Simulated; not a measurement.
Ionisation ladder of protactinium, from Pa46+ to Pa67+. Each ion is in the ground configuration listed by NIST, and IE = E(next ion) - E(this ion). Calculated with a radial shooting solver on a logarithmic mesh with Libxc functionals: scalar-relativistic Kohn-Sham, SCAN, spin-polarised, spherical densities, finite nucleus; open shells are filled with parallel spins first (spin-orbit coupling, left out, can overturn this in heavy ions); meta-GGA in the generalised Kohn-Sham scheme; Fermi nuclear charge, rms radius 5.6995 fm.

| species | configuration | E (hartree) | IE, Delta-SCF (eV) | -e(HOMO) (eV) | HOMO | <r> HOMO (bohr) | IE, NIST (eV) | kind | error (eV) |
|---|---|---|---|---|---|---|---|---|---|
| Pa46+ | [Kr] 4d9 | -25806.4175 | 2576.8 | 2544.6 | 4d down | 0.322 | 2550 | theory | +26.8 |
| Pa47+ | [Kr] 4d8 | -25711.7211 | 2645.3 | 2613.0 | 4d down | 0.320 | 2620 | theory | +25.3 |
| Pa48+ | [Kr] 4d7 | -25614.5078 | 2713.9 | 2681.6 | 4d down | 0.318 | 2696 | theory | +17.9 |
| Pa49+ | [Kr] 4d6 | -25514.7733 | 2782.6 | 2750.3 | 4d down | 0.317 | 2766 | theory | +16.6 |
| Pa50+ | [Kr] 4d5 | -25412.5150 | 2876.3 | 2842.7 | 4d up | 0.314 | 2837 | theory | +39.3 |
| Pa51+ | [Kr] 4d4 | -25306.8140 | 2947.7 | 2914.0 | 4d up | 0.313 | 2968 | theory | -20.3 |
| Pa52+ | [Kr] 4d3 | -25198.4883 | 3019.4 | 2985.5 | 4d up | 0.311 | 3040 | theory | -20.6 |
| Pa53+ | [Kr] 4d2 | -25087.5288 | 3091.1 | 3057.2 | 4d up | 0.309 | 3119 | theory | -27.9 |
| Pa54+ | [Kr] 4d1 | -24973.9313 | 3162.8 | 3129.1 | 4d up | 0.308 | 3193 | theory | -30.2 |
| Pa55+ | [Kr] | -24857.7019 | 3571.2 | 3538.7 | 4p | 0.309 | 3488 | theory | +83.2 |
| Pa56+ | [Ar] 3d10 4s2 4p5 | -24726.4632 | 3641.0 | 3609.0 | 4p down | 0.308 | 3558 | theory | +83.0 |
| Pa57+ | [Ar] 3d10 4s2 4p4 | -24592.6596 | 3709.2 | 3678.2 | 4p down | 0.307 | 3637 | theory | +72.2 |
| Pa58+ | [Ar] 3d10 4s2 4p3 | -24456.3497 | 3805.4 | 3772.4 | 4p up | 0.305 | 3709 | theory | +96.4 |
| Pa59+ | [Ar] 3d10 4s2 4p2 | -24316.5024 | 3876.8 | 3844.0 | 4p up | 0.304 | 4077 | theory | -200.2 |
| Pa60+ | [Ar] 3d10 4s2 4p1 | -24174.0342 | 3946.2 | 3914.5 | 4p up | 0.303 | 4161 | theory | -214.8 |
| Pa61+ | [Ar] 3d10 4s2 | -24029.0129 | 4386.1 | 4357.8 | 4s | 0.290 | 4370 | theory | +16.1 |
| Pa62+ | [Ar] 3d10 4s1 | -23867.8285 | 4469.4 | 4440.9 | 4s up | 0.289 | 4454 | semi-emp. | +15.4 |
| Pa63+ | [Ar] 3d10 | -23703.5807 | 7265.8 | 7188.5 | 3d | 0.136 | 7181 | theory | +84.8 |
| Pa64+ | [Ar] 3d9 | -23436.5682 | 7430.6 | 7353.0 | 3d down | 0.135 | 7341 | theory | +89.6 |
| Pa65+ | [Ar] 3d8 | -23163.4978 | 7595.8 | 7518.0 | 3d down | 0.134 | 7510 | theory | +85.8 |
| Pa66+ | [Ar] 3d7 | -22884.3582 | 7761.0 | 7683.2 | 3d down | 0.133 | 7690 | theory | +71.0 |
| Pa67+ | [Ar] 3d6 | -22599.1464 | 7926.1 | 7848.4 | 3d down | 0.132 | 7870 | theory | +56.1 |

Reference values: NIST Atomic Spectra Database (exp. = measured, semi-emp. = semi-empirical, theory = theoretical value adopted there). The ionisation energy per charge of the ion left behind rises most, in proportion, at Pa63+ ([Ar] 3d10), from 70.943 to 113.53 eV. Open shells are spherical and high-spin; term and fine-structure splittings are not resolved. Spin-orbit splitting is averaged out at the scalar-relativistic level.

Time and hardware: 23 timed runs behind this needed 0.11 to 1.1 s of wall time each (median 0.16 s), on one thread (processor not recorded).
